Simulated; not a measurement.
Ga(S2COMe)3 (C₆H₉GaO₃S₆). Total charge 0; triplet. Geometry r2SCAN-D4/def2-SVP, that of the neutral singlet; atoms count from 1.

| atom | x (Å) | y (Å) | z (Å) |
| --- | --- | --- | --- |
| Ga1 | -0.334 | -0.424 | -0.321 |
| S2 | -2.525 | -1.048 | 0.497 |
| C3 | -1.776 | -0.884 | 2.021 |
| O4 | -2.533 | -1.131 | 3.077 |
| C5 | -1.966 | -1.025 | 4.385 |
| S6 | -0.137 | -0.425 | 2.148 |
| H7 | -2.776 | -1.274 | 5.079 |
| H8 | -1.129 | -1.730 | 4.495 |
| H9 | -1.604 | 0.000 | 4.561 |
| S10 | -0.960 | 0.003 | -2.620 |
| C11 | -1.131 | 1.606 | -2.059 |
| O12 | -1.528 | 2.500 | -2.948 |
| C13 | -1.708 | 3.859 | -2.543 |
| S14 | -0.800 | 2.006 | -0.433 |
| H15 | -2.041 | 4.394 | -3.440 |
| H16 | -2.467 | 3.922 | -1.748 |
| H17 | -0.758 | 4.275 | -2.173 |
| S18 | 0.539 | -2.660 | -0.633 |
| C19 | 2.024 | -1.835 | -0.797 |
| O20 | 3.089 | -2.585 | -1.027 |
| C21 | 4.365 | -1.960 | -1.184 |
| S22 | 2.103 | -0.136 | -0.665 |
| H23 | 5.074 | -2.776 | -1.362 |
| H24 | 4.347 | -1.267 | -2.039 |
| H25 | 4.632 | -1.405 | -0.272 |

Single mean-field runs in def2-TZVP are fitted with def2-universal-jkfit. At PBE0-D4/def2-TZVP a singlet of charge 0 lies 3.36 eV below the triplet at the same geometry.

**Question.** Estimate the Mulliken populations from the PBE0/def2-TZVP orbitals of the program.

**Answer.** 
```tsv
atom	charge (e)	spin (α − β)
Ga1	0.39	-0.02
S2	-0.17	0.00
C3	0.22	0.00
O4	-0.16	0.00
C5	-0.23	0.00
S6	-0.24	0.01
H7	0.15	0.00
H8	0.15	0.00
H9	0.15	0.00
S10	-0.17	0.01
C11	0.22	0.00
O12	-0.16	0.00
C13	-0.23	0.00
S14	-0.24	0.00
H15	0.15	0.00
H16	0.15	0.00
H17	0.15	0.00
S18	-0.03	0.70
C19	0.08	0.59
O20	-0.22	0.09
C21	-0.22	-0.01
S22	-0.15	0.61
H23	0.14	0.00
H24	0.13	0.01
H25	0.13	0.01
```
Mulliken values depend strongly on the basis.

**Question.** Where does the spin sit?

**Answer.** Summed by element: Ga -0.02, S 1.33, C 0.59, O 0.09, H 0.01, of 2 unpaired in all. Largest on single atoms: S18 0.70, S22 0.61, C19 0.59.

**Question.** And the Mayer bond orders between heavy atoms (over 0.3)?

**Answer.** Ga1–S2 0.68 (2.42 Å); Ga1–S6 0.56 (2.48 Å); Ga1–S10 0.68 (2.42 Å); Ga1–S14 0.56 (2.48 Å); Ga1–S18 0.66 (2.42 Å); Ga1–S22 0.60 (2.48 Å); S2–C3 1.39 (1.71 Å); C3–O4 1.22 (1.32 Å); C3–S6 1.42 (1.71 Å); O4–C5 0.90 (1.43 Å); S10–C11 1.39 (1.71 Å); C11–O12 1.22 (1.32 Å); C11–S14 1.43 (1.71 Å); O12–C13 0.90 (1.43 Å); S18–C19 1.16 (1.71 Å); C19–O20 1.08 (1.32 Å); C19–S22 1.19 (1.71 Å); O20–C21 0.94 (1.43 Å).
